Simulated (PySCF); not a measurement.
Isomers of C5H14NPSi2, one GFN2-xTB conformer each. Single-point energies are computed at PBE0/pcSseg-1 (PySCF, gas phase, no added dispersion term), electronic only.

```json
{"SMILES": "C=C[SiH2]N[Si@@H](P)C1CC1", "GFN2-xTB relative energy (kJ/mol)": "52.7"}
{"SMILES": "C=C[C@@H]1C[C@H]1[Si@@H](P)N[SiH3]", "GFN2-xTB relative energy (kJ/mol)": "0.1"}
{"SMILES": "CC(C)N[SiH2]C#C[SiH2]P", "GFN2-xTB relative energy (kJ/mol)": "80.8"}
{"SMILES": "N[Si@]1(P)CCC2(CC2)[SiH2]1", "GFN2-xTB relative energy (kJ/mol)": "43.7"}
{"SMILES": "C=C[C@@H]1C[C@@H]1[Si@@H](P)N[SiH3]", "GFN2-xTB relative energy (kJ/mol)": "0.0"}
```

Conformers: `[CH2:1]=[CH:2][SiH2:3][NH:4][Si@@H:5]([PH2:6])[CH:7]1[CH2:8][CH2:9]1` with C1–C2–Si3–N4 147°, C2–Si3–N4–Si5 -178°, Si3–N4–Si5–P6 30°, N4–Si5–P6–H -77° and -170°, N4–Si5–C7–C8 149°; `[CH2:1]=[CH:2][C@@H:3]1[CH2:4][C@H:5]1[Si@@H:6]([PH2:7])[NH:8][SiH3:9]` with C1–C2–C3–C4 -149°, C4–C5–Si6–P7 161°, C5–Si6–P7–H -56° and 37°, C5–Si6–N8–Si9 54°; `[CH3:1][CH:2]([CH3:3])[NH:4][SiH2:5][C:6]#[C:7][SiH2:8][PH2:9]` with C1–C2–N4–Si5 151°, C2–N4–Si5–C6 62°, C7–Si8–P9–H -50° and 43°; `[NH2:1][Si@:2]1([PH2:3])[CH2:4][CH2:5][C:6]2([CH2:7][CH2:8]2)[SiH2:9]1` with H–N1–Si2–P3 27° and 169°, N1–Si2–P3–H 77° and 169°, N1–Si2–C4–C5 -146°, Si2–C4–C5–C6 51°, C4–C5–C6–C7 94°, C5–C6–C7–C8 108°; `[CH2:1]=[CH:2][C@@H:3]1[CH2:4][C@@H:5]1[Si@@H:6]([PH2:7])[NH:8][SiH3:9]` with C1–C2–C3–C4 -147°, C4–C5–Si6–P7 94°, C5–Si6–P7–H -62° and 31°, C5–Si6–N8–Si9 50°.

What does PBE0/pcSseg-1 give for the same structures?

```csv
SMILES,PBE0/pcSseg-1 E (Eh),PBE0/pcSseg-1 (kJ/mol),GFN2-xTB (kJ/mol),point group
N[Si@]1(P)CCC2(CC2)[SiH2]1,-1173.31660,0.0,43.7,C1
C=C[SiH2]N[Si@@H](P)C1CC1,-1173.30031,42.8,52.7,C1
C=C[C@@H]1C[C@H]1[Si@@H](P)N[SiH3],-1173.29730,50.7,0.1,C1
C=C[C@@H]1C[C@@H]1[Si@@H](P)N[SiH3],-1173.29546,55.5,0.0,C1
CC(C)N[SiH2]C#C[SiH2]P,-1173.27539,108.2,80.8,C1
```

GFN2-xTB puts C=C[C@@H]1C[C@@H]1[Si@@H](P)N[SiH3] lowest instead; measured from each level's own lowest isomer, the values differ by up to 55.5 kJ/mol (C=C[C@@H]1C[C@@H]1[Si@@H](P)N[SiH3]: 0.0 against 55.5). As drawn, the lowest has a three-membered ring and an Si–Si bond, which the highest lacks; the highest has a C≡C bond, which the lowest lacks. Neighbours about 10 kJ/mol apart or less (C=C[SiH2]N[Si@@H](P)C1CC1 and C=C[C@@H]1C[C@H]1[Si@@H](P)N[SiH3]; C=C[C@@H]1C[C@H]1[Si@@H](P)N[SiH3] and C=C[C@@H]1C[C@@H]1[Si@@H](P)N[SiH3]) can change places with a better method, another conformer or zero-point energy. C=C[C@@H]1C[C@H]1[Si@@H](P)N[SiH3] and C=C[C@@H]1C[C@@H]1[Si@@H](P)N[SiH3] are stereoisomers, 4.8 kJ/mol apart in the conformers taken.

Which frontier levels, dipoles and rotational constants go with these structures?

| SMILES | HOMO (eV, PBE0/pcSseg-1) | LUMO (eV) | dipole (D) | A, B, C (MHz) |
| --- | --- | --- | --- | --- |
| N[Si@]1(P)CCC2(CC2)[SiH2]1 | -6.68 | -0.31 | 1.22 | 1802, 593.5, 570.7 |
| C=C[SiH2]N[Si@@H](P)C1CC1 | -7.00 | -0.43 | 1.72 | 1462, 485.3, 385.6 |
| C=C[C@@H]1C[C@H]1[Si@@H](P)N[SiH3] | -6.92 | 0.07 | 1.02 | 1154, 575.9, 401.6 |
| C=C[C@@H]1C[C@@H]1[Si@@H](P)N[SiH3] | -6.93 | -0.03 | 1.26 | 1178, 702.1, 475.6 |
| CC(C)N[SiH2]C#C[SiH2]P | -6.91 | -0.77 | 1.41 | 1383, 418.7, 329.4 |

Run times: 5 timed runs behind this (PBE0/pcSseg-1 NMR shielding; inputs of 23 atoms) needed 48 to 61 s of wall time each (median 58 s), on one thread of Arm Neoverse V1 or Intel Xeon 6975P-C. The hosts were shared, so the times are rough.
